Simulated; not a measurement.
Series: sandwiches with metal-metal bonds or inorganic rings. All species are isolated molecules in the gas phase. Each species was relaxed from one start; no search for lower structures was made at this level. Multiplicities of some members were assumed. In the def2 sets, heavy atoms carry core potentials.

All values below come from B3LYP-D3(BJ)/def2-SVPD // PBE-D3(BJ)/def2-SVP. All candidates: neutral, multiplicity 1. B3LYP has the VWN-RPA correlation part, as in Gaussian.

```
Property                                   Value
--------------------------------------  --------
HOMO                                    -6.11 eV
LUMO                                    -1.61 eV
vertical ionisation energy (Delta-SCF)   7.58 eV
```

**Question.** Say which member has these values.
(A) diberyllocene Be2Cp2
(B) Cd2Cp2
(C) dilithium stannole Li2[C4H4Sn]
(D) Zn2Cp2

**Answer.** B, Cd2Cp2. The others give Zn2Cp2: -6.41 eV, -0.28 eV, 7.96 eV; dilithium stannole Li2[C4H4Sn]: -4.66 eV, -0.90 eV, 6.56 eV; diberyllocene Be2Cp2: -5.21 eV, 0.35 eV, 7.21 eV
